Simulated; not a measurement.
Results at the PBE0-D4/def2-TZVP geometry: LUMO energy (PBE/def2-TZVPP) -0.03 eV; size of the dipole moment (B3LYP/def2-TZVPP) 1.20 D; LUMO energy (ωB97M-V/def2-TZVPP) 2.30 eV.

Each molecule was computed in one conformer, which needn't be the lowest.

Question: Which molecule gave them?
A. `C#C[SiH2]S[SiH3]`
B. `CC=C1CC1`
C. `CC[NH][GeH3]`
D. `CN[CH2][GeH3]`

Answer: D. The others give `C#C[SiH2]S[SiH3]`: -1.64, 1.39, 1.16; `CC[NH][GeH3]`: -0.23, 0.84, 2.18; `CC=C1CC1`: -0.58, 0.14, 2.44.

B3LYP here is the variant with VWN-RPA as its local correlation; programs differ in this.

Wall time of a run on species here: PBE0-D4/def2-TZVP vibrational analysis, 75 s. It ran on one NVIDIA H100 GPU, with 2 threads of AMD EPYC 7R13. Shared host and GPU; development build.
